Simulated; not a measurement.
The numbers below are computed, except where a source is named.
All-electron atom: Bk56+ in [Kr] 4d5 (the NIST ground configuration). Level of theory: non-relativistic Kohn-Sham, LB94 model potential, spin-polarised, spherical densities, point nucleus; open shells are filled with parallel spins first (spin-orbit coupling, left out, can overturn this in heavy ions); relativity is left out, which matters for an element this heavy (a radial shooting solver on a logarithmic mesh with Libxc functionals).

Normalised radial functions P(r) = r R(r), r in bohr:

```
   r/bohr * 4d up, o 4d down (the largest magnitude, 2.13, reaches the edge; | marks zero, & curves that meet)
 0.001921                             &
 0.002753                             &
 0.003946                             &
 0.005656                             &
 0.008106                             &
  0.01153                             &
  0.01652                             |&
  0.02368                             |  &
  0.03394                             |     &
  0.04865                             |          &
  0.06917                             |               &
  0.09915                             |               &
   0.1421                             |   &
   0.2037            &                |
    0.292  &                          |
   0.4151            &                |
    0.595                         &   |
   0.8529                             &
```

4d up: eigenvalue -3482.9 eV, 1 radial node at r = 0.152 bohr, <r> = 0.292 bohr, 90 % of the charge inside 0.423 bohr. 4d down (empty): eigenvalue -3471.0 eV, 1 radial node at r = 0.152 bohr, <r> = 0.291 bohr, 90 % of the charge inside 0.423 bohr.

The calculation behind this needed 0.18 s of wall time on one thread (processor not recorded).
